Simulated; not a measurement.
All-electron atom: Ba IV in [Kr] 4d9 5s2 5p6 (not the ground configuration). Method: scalar-relativistic Kohn-Sham, SOGGA, spin-polarised, spherical densities, finite nucleus; open shells are filled with parallel spins first (spin-orbit coupling, left out, can overturn this in heavy ions); Fermi nuclear charge, rms radius 4.8378 fm; computed with a radial shooting solver on a logarithmic mesh with Libxc functionals.

Local quantities along the radius. ELF = 1/(1 + alpha^2) is the electron localisation function; alpha = (tau - tau_W)/tau_unif compares the Pauli kinetic energy density with that of the uniform gas (summed over spins); -r V(r) is the screened charge that the Kohn-Sham potential of spin up presents (atomic units); 4 pi r^2 rho is in e/bohr. tau is taken from the large components.

r (bohr)	ELF	alpha	-r V(r)	4 pi r^2 rho
0.002383	0.999	0.02680	55.32	10.08
0.00273	0.999	0.02811	55.21	12.42
0.003128	0.999	0.02979	55.09	15.23
0.003612	0.999	0.03207	54.95	18.76
0.004138	0.999	0.03483	54.79	22.66
0.004741	0.999	0.03836	54.61	27.14
0.005475	0.998	0.04322	54.39	32.51
0.006273	0.998	0.04925	54.16	38.11
0.007187	0.997	0.05724	53.89	44.11
0.0083	0.995	0.06875	53.57	50.68
0.009509	0.993	0.08382	53.23	56.81
0.01098	0.989	0.1065	52.81	62.81
0.01258	0.981	0.1376	52.38	67.61
0.01441	0.967	0.1834	51.89	71.13
0.01665	0.938	0.2572	51.31	73.11
0.01907	0.883	0.3640	50.69	73.16
0.02185	0.784	0.5242	50.01	71.61
0.02524	0.629	0.7682	49.21	68.80
0.02891	0.472	1.058	48.37	66.01
0.03312	0.361	1.330	47.45	64.32
0.03825	0.321	1.453	46.38	65.02
0.04383	0.359	1.337	45.28	68.81
0.05062	0.468	1.067	44.02	75.94
0.05799	0.598	0.8196	42.74	84.22
0.06644	0.700	0.6542	41.35	91.65
0.07673	0.748	0.5799	39.76	95.68
0.0879	0.731	0.6068	38.16	94.05
0.1007	0.641	0.7488	36.47	87.40
0.1163	0.477	1.046	34.57	77.88
0.1333	0.351	1.361	32.70	70.88
0.1539	0.338	1.399	30.67	69.36
0.1763	0.451	1.103	28.73	73.67
0.202	0.617	0.7881	26.76	79.72
0.2333	0.735	0.6005	24.67	81.51
0.2673	0.760	0.5622	22.72	74.56
0.3062	0.682	0.6835	20.81	60.06
0.3536	0.433	1.145	18.84	42.74
0.4051	0.220	1.885	17.01	31.44
0.4642	0.232	1.818	15.32	28.06
0.5361	0.494	1.012	13.65	30.31
0.6142	0.715	0.6316	12.12	32.30
0.7093	0.758	0.5646	10.60	30.03
0.8126	0.671	0.6996	9.281	23.95
0.931	0.469	1.063	8.107	17.00
1.075	0.280	1.603	7.028	11.60
1.232	0.283	1.593	6.207	9.059
1.411	0.484	1.032	5.568	7.972
1.63	0.734	0.6018	5.012	6.943
1.867	0.826	0.4588	4.586	5.455
2.139	0.819	0.4695	4.230	3.655
2.471	0.723	0.6197	3.891	1.960
2.831	0.518	0.9651	3.633	0.8896
3.269	0.233	1.813	3.524	0.3088
3.745	0.063	3.844	3.430	0.08991
4.291	0.011	9.680	3.283	0.02007
4.955	0.001	31.80	3.159	0.002959
5.677	0.000	122.5	3.081	0.0003431

On this mesh the ELF has minima near r = 0.038, 0.15, 0.41, 1.1 bohr, which separate the shells, and maxima near 0.077 (0.75), 0.27 (0.76), 0.71 (0.76), 1.9 (0.83).

Self-consistent cycle (total energy in hartree, residual of the potential): 1: -8122.758730, 8e+00; 2: -8125.891316, 4e+00; 3: -8126.933267, 4e-01; 4: -8126.934808, 1e-01; 5: -8126.935726, 3e-02; 6: -8126.936783, 2e-03; 7: -8126.936797, 4e-04; 8: -8126.936795, 7e-05; 9: -8126.936795, 3e-06; 10: -8126.936795, 2e-06; 11: -8126.936795, 5e-07; 12: -8126.936795, 3e-08; 13: -8126.936795, 5e-09.

The run behind this took 0.21 s of wall time on one thread (processor not recorded).
